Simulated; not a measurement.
Reactions of CH6GaN, SMILES `N[CH2][GaH2]`.

Gas-phase electronic energies from the program, PBE0-D4/def2-TZVP geometries. CCSD(T)/CBS is the MP2 limit (def2-TZVPP, def2-QZVPP) plus CCSD(T) − MP2 in def2-TZVPP, frozen cores. This one scheme is used for every species. Functionals use def2-TZVPP. Open shells (•) are unrestricted, without spin–orbit coupling. For Ga, Se outer-core shells are correlated without core-valence functions, which leaves a few kJ/mol of doubt a bond. Scalar relativity is left out up to krypton. One conformer a species, not always the lowest. Close contacts that the SMILES don't draw, and that count in the energies: Ga···S 2.84 Å in `SC1N=[C]1[GaH2]`; Ga···S 2.62 Å in `S[CH2][GaH2]`; Ga···Cl 2.78 Å in `Cl[SiH2][CH2][GaH2]`.

| reaction | CCSD/CBS(def2) (eV) | PBE0-D4 (eV) | ωB97M-V (eV) | CCSD(T)/CBS(def2) (eV) |
| --- | --- | --- | --- | --- |
| `N[CH2][GaH2]` → `[CH2]` (triplet) + `[NH2][GaH2]` | 3.14 | 3.29 | 3.31 | 3.25 |
| `N[CH2][GaH2]` + `CNCF` → `C[N]([GaH2])CF` + CH₃NH₂ | -0.78 | -0.73 | -0.74 | -0.80 |
| `N[CH2][GaH2]` + `SC1C=N1` → `SC1N=[C]1[GaH2]` + CH₃NH₂ | -0.12 | -0.20 | -0.17 | -0.18 |
| `N[CH2][GaH2]` + H₂Se → `NC[SeH]` + `[GaH3]` | 0.29 | 0.23 | 0.23 | 0.28 |
| `N[CH2][GaH2]` → `[CH3][GaH][NH2]` | -1.64 | -1.53 | -1.56 | -1.65 |
| `N[CH2][GaH2]` + H₂S → `S[CH2][GaH2]` + NH₃ | -0.54 | -0.58 | -0.54 | -0.59 |
| `N[CH2][GaH2]` + dimethylamine → `C[N](C)[GaH2]` + CH₃NH₂ | -0.83 | -0.80 | -0.79 | -0.86 |
| `N[CH2][GaH2]` → `[CH2]N`• + `[GaH2]`• | 2.94 | 2.71 | 2.81 | 3.02 |
| `N[CH2][GaH2]` + `O[SiH](S)Cl` → `S[SiH](Cl)[O][GaH2]` + CH₃NH₂ | -1.21 | -1.16 | -1.20 | -1.20 |
| `N[CH2][GaH2]` + `[SiH3]Cl` → `Cl[SiH2][CH2][GaH2]` + NH₃ | -1.32 | -1.35 | -1.35 | -1.37 |

Largest T1 diagnostic: 0.016, for `[CH2]N`•.

Wall-clock times of runs on species here (3 to 12 atoms): PBE0-D4/def2-TZVPP single point (23 runs), 0.25 to 4.9 s each; wB97M-V/def2-TZVPP single point (23 runs), 0.7 to 16 s each; MP2/def2-QZVPP single point (14 runs), 4.9 to 27 s each; PBE0-D4/def2-TZVP vibrational analysis (21 runs), 1.9 s to 2.8 min each. They ran on 2 to 4 threads of various AMD EPYC, Arm Neoverse and Intel Xeon processors (where recorded). Some hosts were shared with other jobs. The program was a development build.
